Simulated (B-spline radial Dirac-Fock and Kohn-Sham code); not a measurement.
**Scattering functions of Pu²³⁺**

System: the Pu²³⁺ ion in the configuration [Xe] 4f14 5d3.

The run's input, task.json:

```json
{"items": [{
  "Z": 94,
  "q": 23,
  "cfg": [[1, 0, 2], [2, 0, 2], [2, 1, 6], [3, 0, 2], [3, 1, 6], [3, 2, 10], [4, 0, 2], [4, 1, 6], [4, 2, 10], [4, 3, 14], [5, 0, 2], [5, 1, 6], [5, 2, 3]],
  "A": 244,
  "rrms": 5.8948,
  "do": ["scatter"],
  "s": [0.0, 0.05, 0.1, 0.15, 0.2, 0.25, 0.3, 0.35, 0.4, 0.45, 0.5, 0.6, 0.7, 0.8, 0.9, 1.0, 1.1, 1.2, 1.4, 1.6, 1.8, 2.0, 2.5, 3.0, 3.5, 4.0, 5.0, 6.0],
  "pz": [0, 0.1, 0.15, 0.22, 0.32, 0.47, 0.68, 1.0, 1.5, 2.2, 3.2, 4.7, 6.9, 10.0, 15.0, 22.0, 32.0, 47.0, 69.0, 100.0, 150.0],
  "hv_scatter": [5000, 10000, 17479.3, 20000, 100000, 200000, 500000, 1000000]
}]}
```

Command: `python xray_run.py task.json out`

Model: configuration-average Dirac-Fock orbitals. Program: a radial finite-basis atomic code. f₀ is the Fourier transform of the spherical electron density, S the Waller-Hartree incoherent function, and s = sin θ/λ. The electron scattering factor follows from the Mott-Bethe formula f_e = 0.023934 Å⁻¹·(Z − f₀)/s².

```
s (Å⁻¹)      f₀       S  f_e (Å)
      0  71.000   0.000        –
   0.05  70.811   0.160  222.005
    0.1  70.249   0.630   56.846
   0.15  69.333   1.382   26.239
    0.2  68.091   2.371   15.503
   0.25  66.561   3.547   10.508
    0.3  64.787   4.856    7.769
   0.35  62.818   6.250    6.092
    0.4  60.702   7.688    4.981
   0.45  58.489   9.141    4.197
    0.5  56.224  10.587    3.617
    0.6  51.694  13.421    2.813
    0.7  47.363  16.152    2.278
    0.8  43.379  18.761    1.893
    0.9  39.797  21.222    1.602
      1  36.611  23.506    1.374
    1.1  33.778  25.599    1.191
    1.2  31.247  27.512    1.043
    1.4  26.915  30.913    0.819
    1.6  23.371  33.942    0.660
    1.8  20.512  36.735    0.543
      2  18.270  39.345    0.453
    2.5  14.699  45.142    0.304
      3  12.584  49.781    0.217
    3.5  10.810  53.257    0.163
      4   9.155  55.863    0.127
      5   6.635  59.579    0.084
      6   5.299  62.169    0.059
```

f₀ starts at the number of electrons, 71, and has fallen to half at s ≈ 1.04 Å⁻¹. The sum of ⟨r²⟩ over the electrons is 10.30 bohr². For an ion f_e diverges as s goes to zero, because of the net charge.

Values without a named source are computed, but for edge energies of neutral atoms, which are taken from tables.
